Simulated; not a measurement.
Results of a calculation; reference values are marked as such.
All-electron atom: Hs2+ in [Hg] 5f14 6p5.5 6d5.5 7s1 (fractional occupations, a model configuration). Level of theory: Dirac Kohn-Sham, PBEsol, spin-unpolarised, spherical densities, point nucleus; open shells fill j = l - 1/2 first (a radial shooting solver on a logarithmic mesh with Libxc functionals).

Normalised radial functions P(r) = r R(r) (large component), r in bohr:

r	5f5/2
0.001954	0.0000
0.003158	0.0000
0.005104	0.0001
0.008314	0.0003
0.01344	0.0015
0.02171	0.0072
0.03509	0.0321
0.05671	0.1212
0.09165	0.3508
0.1481	0.6569
0.2394	0.5164
0.3868	-0.4669
0.6251	-1.2339
1.018	-0.8669
1.646	-0.2677
2.66	-0.0340
4.298	-0.0012
6.946	0.0000
11.23	0.0000

5f5/2: eigenvalue -64.472 eV, 1 radial node at r = 0.318 bohr, <r> = 0.792 bohr, 90 % of the charge inside 1.21 bohr.

The calculation behind this took 0.28 s of wall time on one thread (processor not recorded).
